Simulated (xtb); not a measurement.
C₆H₁₈Al₂, singlet, at a GFN2-xTB geometry (such geometries of metal compounds can be far from the true shape); GFN1-xTB with ALPB(ether) in xtb 6.7.1.

The xtb input:
```
$ xtb mol.xyz --gfn 1 --alpb ether --json

# file mol.xyz
26

Al     1.30599286    -0.08017043     0.01531952
Al    -1.30736657     0.08023569     0.00588035
C      0.00057268     1.71120232    -0.42557750
H      0.86744926     2.19976684     0.04693203
H     -0.82879450     2.41348977    -0.24263671
H      0.18047921     1.76550910    -1.50893771
C      1.89649840     0.01391851     1.91168288
H      1.99810478    -0.96473637     2.39113939
H      1.23044911     0.59948281     2.55325096
H      2.88311713     0.48529869     1.98551552
C      2.64066906    -0.01671190    -1.46120642
H      3.37124156    -0.82816706    -1.36730248
H      3.23062863     0.90714505    -1.45569230
H      2.22105639    -0.10462188    -2.46943529
C      0.00123207    -1.70726679    -0.44013061
H     -0.86805000    -2.19964010     0.02397886
H      0.82957574    -2.41122777    -0.25911420
H     -0.17327223    -1.75234429    -1.52479733
C     -1.90585777    -0.03170777     1.89851792
H     -2.87645765    -0.53576786     1.96889671
H     -2.04230282     0.94360784     2.37617745
H     -1.22317578    -0.59380582     2.54360432
C     -2.63190575     0.03050754    -1.48011790
H     -3.22091924    -0.89390715    -1.48852803
H     -2.20460380     0.12908879    -2.48414934
H     -3.36391944     0.84032987    -1.38351006
```

Task: Predict the main parts of the log of this xtb run.

Result: 
```
   ID    Z sym.   atoms
    1   13 Al     1, 2
    2    6 C      3, 7, 11, 15, 19, 23
    3    1 H      4-6, 8-10, 12-14, 16-18, 20-22, 24-26

           -------------------------------------------------
          |                Calculation Setup                |
           -------------------------------------------------

           -------------------------------------------------
          |                 G F N 1 - x T B                 |
           -------------------------------------------------

      * Solvation model:               ALPB
        Solvent                        ether
        Parameter file                 internal GFN1-xTB/ALPB
        Dielectric constant                4.3300E+00
        Reference state                gsolv [1 M gas/solution]
        Free energy shift                  1.3619E-02 Eh       8.5463E+00 kcal/mol
        Temperature                        2.9815E+02 K
        Density                            7.1300E-01 kg/L
        Solvent mass                       7.4120E+01 g/mol
        Interaction kernel             P16
        Born radius scaling (c1)           1.8244E+00
        Born radii integrator          GBOBC
        Born offset                        0.0000E+00 a0       0.0000E+00 AA
        H-bond correction              true
        Ion screening                  false
        Surface tension                    1.0000E-05 Eh       1.5569E+01 dyn/cm
        Grid points                               230 per atom

          ...................................................
          :                      SETUP                      :
          :.................................................:
          :  # basis functions                  80          :
          :  # atomic orbitals                  78          :
          :  # shells                           54          :
          :  # electrons                        48          :
          :  # halogen bonds                     0          :
          :  max. iterations                   250          :
          :  Hamiltonian                  GFN1-xTB          :
          :  restarted?                      false          :
          :  GBSA solvation                   true          :
          :  PC potential                    false          :
          :  electronic temp.          300.0000000     K    :
          :  accuracy                    1.0000000          :
          :  -> integral cutoff          0.2500000E+02      :
          :  -> integral neglect         0.1000000E-07      :
          :  -> SCF convergence          0.1000000E-05 Eh   :
          :  -> wf. convergence          0.2000000E-04 e    :
          :  Broyden damping             0.4000000          :
          :  net charge                          0          :
          :  unpaired electrons                  0          :
          ...................................................

 iter      E             dE          RMSdq      gap      omega  full diag
   1    -25.1817850 -0.251818E+02  0.764E+00    5.27       0.0  T
   2    -25.1875746 -0.578959E-02  0.462E+00    5.28       1.0  T
   3    -25.1882433 -0.668673E-03  0.250E-01    5.26       1.0  T
   4    -25.1885013 -0.257995E-03  0.424E-02    5.28       1.0  T
   5    -25.1885084 -0.719260E-05  0.200E-03    5.28       9.8  T
   6    -25.1885085 -0.523916E-07  0.450E-04    5.28      43.6  T
   7    -25.1885085 -0.501949E-09  0.116E-04    5.28     169.2  T
   8    -25.1885085 -0.107192E-09  0.230E-05    5.28     853.2  T

   *** convergence criteria satisfied after 8 iterations ***

         :::::::::::::::::::::::::::::::::::::::::::::::::::::
         ::                     SUMMARY                     ::
         :::::::::::::::::::::::::::::::::::::::::::::::::::::
         :: total energy             -24.882592256013 Eh    ::
         :: total w/o Gsasa/hb       -24.872454881553 Eh    ::
         :: gradient norm              0.021918526060 Eh/a0 ::
         :: HOMO-LUMO gap              5.277742819437 eV    ::
         ::.................................................::
         :: SCC energy               -25.188508495637 Eh    ::
         :: -> electrostatic           0.010739043220 Eh    ::
         :: -> Gsolv                  -0.009442612338 Eh    ::
         ::    -> Gelec                0.000694762122 Eh    ::
         ::    -> Gsasa               -0.021661641842 Eh    ::
         ::    -> Ghb                 -0.002095147209 Eh    ::
         ::    -> Gshift               0.013619414591 Eh    ::
         :: repulsion energy           0.318049955968 Eh    ::
         :: dispersion energy         -0.012133716344 Eh    ::
         :: halogen bond corr.         0.000000000000 Eh    ::
         :: add. restraining           0.000000000000 Eh    ::
         :: total charge               0.000000000000 e     ::
         :::::::::::::::::::::::::::::::::::::::::::::::::::::

           -------------------------------------------------
          |                Property Printout                |
           -------------------------------------------------

    * Orbital Energies and Occupations

         #    Occupation            Energy/Eh            Energy/eV
      -------------------------------------------------------------
         1        2.0000           -0.6110744             -16.6282
       ...           ...                  ...                  ...
        12        2.0000           -0.5009260             -13.6309
        13        2.0000           -0.4971738             -13.5288
        14        2.0000           -0.4950045             -13.4698
        15        2.0000           -0.4922141             -13.3938
        16        2.0000           -0.4884198             -13.2906
        17        2.0000           -0.4870669             -13.2538
        18        2.0000           -0.4868145             -13.2469
        19        2.0000           -0.4854744             -13.2104
        20        2.0000           -0.4633241             -12.6077
        21        2.0000           -0.4065061             -11.0616
        22        2.0000           -0.4004972             -10.8981
        23        2.0000           -0.3997437             -10.8776
        24        2.0000           -0.3899075             -10.6099 (HOMO)
        25                         -0.1959541              -5.3322 (LUMO)
        26                         -0.1887272              -5.1355
        27                         -0.1266001              -3.4450
        28                         -0.1257982              -3.4231
        29                         -0.1219624              -3.3188
        30                         -0.1215555              -3.3077
        31                         -0.1143915              -3.1128
        32                         -0.1121224              -3.0510
        33                         -0.1062880              -2.8922
        34                         -0.1044723              -2.8428
        35                         -0.1016540              -2.7661
       ...                                ...                  ...
        78                          1.9991553              54.3998
      -------------------------------------------------------------
                  HL-Gap            0.1939535 Eh            5.2777 eV
             Fermi-level           -0.2929308 Eh           -7.9711 eV

  Mulliken/CM5 charges         n(s)   n(p)   n(d)
     1Al    0.31630  0.15598   1.235  1.114  0.334
     2Al    0.31632  0.15594   1.235  1.114  0.334
     3C    -0.26915 -0.37573   1.036  3.233  0.000
     4H     0.05814  0.11917   0.942  0.000  0.000
     5H     0.05758  0.11539   0.942  0.000  0.000
     6H     0.04873  0.10597   0.951  0.000  0.000
     7C    -0.24706 -0.36118   1.028  3.219  0.000
     8H     0.04704  0.10015   0.953  0.000  0.000
     9H     0.04594  0.09963   0.954  0.000  0.000
    10H     0.04656  0.10004   0.953  0.000  0.000
    11C    -0.24394 -0.35845   1.028  3.216  0.000
    12H     0.04727  0.10060   0.953  0.000  0.000
    13H     0.04637  0.09940   0.954  0.000  0.000
    14H     0.04600  0.09879   0.954  0.000  0.000
    15C    -0.26916 -0.37573   1.036  3.233  0.000
    16H     0.05811  0.11915   0.942  0.000  0.000
    17H     0.05762  0.11542   0.942  0.000  0.000
    18H     0.04875  0.10600   0.951  0.000  0.000
    19C    -0.24704 -0.36111   1.028  3.219  0.000
    20H     0.04654  0.10000   0.953  0.000  0.000
    21H     0.04706  0.10018   0.953  0.000  0.000
    22H     0.04596  0.09970   0.954  0.000  0.000
    23C    -0.24375 -0.35826   1.028  3.216  0.000
    24H     0.04642  0.09945   0.954  0.000  0.000
    25H     0.04605  0.09885   0.954  0.000  0.000
    26H     0.04733  0.10065   0.953  0.000  0.000

Wiberg/Mayer (AO) data.
largest (>0.10) Wiberg bond orders for each atom

 ---------------------------------------------------------------------------
     #   Z sym  total        # sym  WBO       # sym  WBO       # sym  WBO
 ---------------------------------------------------------------------------
     1  13 Al   3.378 --    11 C    0.889     7 C    0.869    15 C    0.520
                             3 C    0.345     2 Al   0.249
     2  13 Al   3.378 --    23 C    0.890    19 C    0.869     3 C    0.520
                            15 C    0.345     1 Al   0.249
     3   6 C    3.858 --     6 H    0.928     5 H    0.904     4 H    0.897
                             2 Al   0.520     1 Al   0.345
     4   1 H    0.998 --     3 C    0.897
     5   1 H    0.996 --     3 C    0.904
     6   1 H    0.995 --     3 C    0.928
     7   6 C    3.901 --     9 H    0.938     8 H    0.938    10 H    0.936
                             1 Al   0.869    11 C    0.113
     8   1 H    0.997 --     7 C    0.938
     9   1 H    0.997 --     7 C    0.938
    10   1 H    0.997 --     7 C    0.936
    11   6 C    3.902 --    14 H    0.940    13 H    0.937    12 H    0.934
                             1 Al   0.889     7 C    0.113
    12   1 H    0.996 --    11 C    0.934
    13   1 H    0.996 --    11 C    0.937
    14   1 H    0.997 --    11 C    0.940
    15   6 C    3.858 --    18 H    0.928    17 H    0.904    16 H    0.897
                             1 Al   0.520     2 Al   0.345
    16   1 H    0.998 --    15 C    0.897
    17   1 H    0.996 --    15 C    0.904
    18   1 H    0.995 --    15 C    0.928
    19   6 C    3.901 --    21 H    0.937    22 H    0.937    20 H    0.936
                             2 Al   0.869    23 C    0.113
    20   1 H    0.997 --    19 C    0.936
    21   1 H    0.996 --    19 C    0.937
    22   1 H    0.997 --    19 C    0.937
    23   6 C    3.902 --    25 H    0.940    24 H    0.937    26 H    0.934
                             2 Al   0.890    19 C    0.113
    24   1 H    0.996 --    23 C    0.937
    25   1 H    0.997 --    23 C    0.940
    26   1 H    0.996 --    23 C    0.934
 ---------------------------------------------------------------------------

Topologies differ in total number of bonds
Writing topology from bond orders to xtbtopo.mol

 dipole moment from electron density (au)
     X       Y       Z
  -0.0019   0.0002  -0.1466  total (Debye):    0.373

           -------------------------------------------------
          | TOTAL ENERGY              -24.882592256013 Eh   |
          | GRADIENT NORM               0.021918526060 Eh/α |
          | HOMO-LUMO GAP               5.277742819437 eV   |
           -------------------------------------------------

normal termination of xtb
```
